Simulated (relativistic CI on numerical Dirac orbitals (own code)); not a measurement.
**What each ingredient does to the levels of Fr¹⁸⁺**

Base calculation: Dirac-Coulomb-Breit CI, orbitals from a KLI potential per configuration, model QED (radiative potential, 1s self-energy scaled to tabulated hydrogen-like ionisation energies), unscaled Slater integrals.

Configuration list (outside the closed core [Kr] 4d10 4f14): 5s2 5p6 5d, 5s2 5p6 5f, 5s2 5p5 5d2, 5s2 5p6 6s, 5s2 5p6 5g, 5s 5p6 5d2, 5s2 5p6 6p, 5s2 5p5 5d 5f, 5s2 5p6 6d, 5s2 5p5 5d 5g, 5s 5p6 5d 5f, 5s2 5p5 5d 6s, 5s2 5p6 7s, 5p6 5d3, 5p5 5d4. Double excitations out of closed p, d and f shells are left out; levels of such configurations are missing from the list, as are those of other unlisted configurations, and high levels can miss mixing partners. These lack a partner that the ground configuration has and come out too high: 5s2 5p5 5d 5f, 5s2 5p5 5d 5g, 5s2 5p5 5d 6s.

Variants: (1) Breit term removed; (2) only the first 3 configurations. Shifts of the energy above 5s2 5p6 5d 2D_3/2, in cm⁻¹, for the lowest level and the first level of each name with at least 55 % of one term (blank where a level changes its place among those of its configuration and J or its character, or is not in the variant):

```
               Level     Base   Δ(1)   Δ(2)
   5s2 5p6 5d 2D_3/2        0      0      0
   5s2 5p6 5d 2D_5/2    56202  +1077   +144
 5s2 5p5 5d2 4D°_1/2   652310  +1607  -8210
 5s2 5p5 5d2 4G°_9/2   713034  +2627  -5431
5s2 5p5 5d2 4G°_11/2   728063  +2828  -4801
   5s2 5p6 6s 2S_1/2   752437   +241       
5s2 5p5 5d2 2H°_11/2   773604  +3579  -4764
 5s2 5p5 5d2 2P°_1/2   804452  +3537  -7749
 5s2 5p5 5d2 2P°_3/2   849904  +3475  -7065
  5s2 5p6 5f 2F°_7/2   916348  +3011  -4201
  5s2 5p6 5f 2F°_5/2   919605  +2830  -3357
  5s2 5p6 6p 2P°_1/2   939386   -774       
  5s2 5p6 6p 2P°_3/2  1063287   +443       
   5s2 5p6 6d 2D_3/2  1369341  +1139
```

At this charge energies of transitions that change n are usually good to better than 1 %, and those within a shell (Δn = 0) to a few per cent.

Ionisation energy from the two ground configurations alone: base 400.114 eV; Breit term removed 400.351 eV. The NIST ASD value (theoretical) is 400 eV.

LS names give the leading component of a level, which can be under half, so a name can repeat, a term be missing and a line seem to break the LS rules.

Cost: 3 timed runs behind this needed 0.37 to 2.1 s of wall time each, on one thread of Arm Neoverse N1. The hosts were shared, so the times are rough.
